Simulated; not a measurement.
Species: Yb3+. Configuration: [Xe] 4f13.

Method: scalar-relativistic Kohn-Sham, PBE, spin-unpolarised, spherical densities, point nucleus; computed with a radial shooting solver on a logarithmic mesh with Libxc functionals.

Energy parts (eV):
| part | energy |
|---|---|
| total | -382541.42 |
| kinetic | 416950.04 |
| electron-nucleus | -939512.23 |
| Hartree | 147959.17 |
| exchange-correlation | -7938.40 |

Orbitals (lengths in bohr, moments of r in powers of bohr):
[
 {"orbital": "1s", "occ.": "2", "eigenvalue (eV)": "-61279.24", "<1/r>": "80.67", "<r^2>": "0.0005297", "<r^4>": "7.550e-07"},
 {"orbital": "2s", "occ.": "2", "eigenvalue (eV)": "-10410.29", "<1/r>": "18.80", "<r^2>": "0.008209", "<r^4>": "0.0001161"},
 {"orbital": "2p", "occ.": "6", "eigenvalue (eV)": "-9178.009", "<1/r>": "17.26", "<r^2>": "0.006714", "<r^4>": "0.00008919"},
 {"orbital": "3s", "occ.": "2", "eigenvalue (eV)": "-2373.209", "<1/r>": "6.947", "<r^2>": "0.05368", "<r^4>": "0.004341"},
 {"orbital": "3p", "occ.": "6", "eigenvalue (eV)": "-2001.822", "<1/r>": "6.465", "<r^2>": "0.05420", "<r^4>": "0.004612"},
 {"orbital": "3d", "occ.": "10", "eigenvalue (eV)": "-1549.976", "<1/r>": "6.123", "<r^2>": "0.04510", "<r^4>": "0.003596"},
 {"orbital": "4s", "occ.": "2", "eigenvalue (eV)": "-494.2995", "<1/r>": "2.937", "<r^2>": "0.2684", "<r^4>": "0.1048"},
 {"orbital": "4p", "occ.": "6", "eigenvalue (eV)": "-372.3176", "<1/r>": "2.681", "<r^2>": "0.3050", "<r^4>": "0.1392"},
 {"orbital": "4d", "occ.": "10", "eigenvalue (eV)": "-211.8208", "<1/r>": "2.372", "<r^2>": "0.3623", "<r^4>": "0.2143"},
 {"orbital": "5s", "occ.": "2", "eigenvalue (eV)": "-85.7708", "<1/r>": "1.118", "<r^2>": "1.581", "<r^4>": "3.700"},
 {"orbital": "5p", "occ.": "6", "eigenvalue (eV)": "-57.1018", "<1/r>": "0.9369", "<r^2>": "2.189", "<r^4>": "7.360"},
 {"orbital": "4f", "occ.": "13", "eigenvalue (eV)": "-35.9946", "<1/r>": "1.792", "<r^2>": "0.7014", "<r^4>": "1.358"},
 {"orbital": "5d", "occ.": "0", "eigenvalue (eV)": "-25.0608", "<1/r>": "0.6201", "<r^2>": "4.862", "<r^4>": "39.47"},
 {"orbital": "6s", "occ.": "0", "eigenvalue (eV)": "-24.2442", "<1/r>": "0.4409", "<r^2>": "9.280", "<r^4>": "122.1"},
 {"orbital": "6p", "occ.": "0", "eigenvalue (eV)": "-18.0158", "<1/r>": "0.3694", "<r^2>": "13.31", "<r^4>": "252.7"}
]

The highest occupied level is 4f at -35.995 eV. The density falls to 0.001 e/bohr^3 at r = 3.08 bohr. For comparison, the ionisation energy in NIST's Atomic Spectra Database is 43.61 eV (semi-empirical). In exact Kohn-Sham theory the highest level is minus the ionisation energy, but local and semilocal functionals leave it too shallow, through self-interaction and a potential that decays too fast; potentials with the right tail come closer.

Beside tabulated values, note that spin-unpolarised runs miss the spin-polarisation part of the exchange energy of open shells.

Time and hardware: the calculation behind this took 0.22 s (wall time) on one thread (processor not recorded).
